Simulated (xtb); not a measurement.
xtb was given this input:
```
$ xtb mol.xyz --gfn 2 --uhf 1 --alpb chcl3 --json

# file mol.xyz
10

C     -0.08073437     0.51425383     0.00202403
C      0.04477701    -0.19753283     1.29093157
C      0.04445320    -0.18802225    -1.29225504
H     -0.46360008     1.52072873     0.00525132
H      0.40419944     0.47041680     2.07407067
H      0.43018374     0.47888266    -2.06403124
H     -0.92265236    -0.59238384     1.63168364
H      0.72527311    -1.04407116     1.20462375
H      0.70335913    -1.05117986    -1.20587517
H     -0.92773804    -0.55458579    -1.64992641
```

Question: What is the computed total energy (xtb with GFN2-xTB with ALPB(chcl3))?

Answer: -9.911974 Ha

Question: Estimate the partial charges in atom order that GFN2-xTB with ALPB(chcl3) returns for this input.

Answer: C1 -0.08, C2 -0.10, C3 -0.10, H4 0.01, H5 0.04, H6 0.04, H7 0.05, H8 0.04, H9 0.04, H10 0.05
